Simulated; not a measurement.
The holmium ion Ho+, configuration [Xe] 4f12 (not the ground configuration). Method: Dirac Kohn-Sham, LDA (Slater exchange, Perdew-Wang correlation), spin-unpolarised, spherical densities, point nucleus; open shells fill j = l - 1/2 first; computed with a radial shooting solver on a logarithmic mesh with Libxc functionals.

X-ray form factor f0, the Fourier transform of the density (f0(0) = 66):

sin(theta)/lambda (1/angstrom),f0 (electrons)
0.05,65.185
0.1,62.983
0.15,59.878
0.2,56.331
0.25,52.697
0.3,49.206
0.4,43.024
0.5,37.925
0.6,33.664
0.8,26.942
1,22.164
1.25,18.321
1.5,15.895
2,12.369

The run behind this needed 0.3 s of wall time on one thread (processor not recorded).
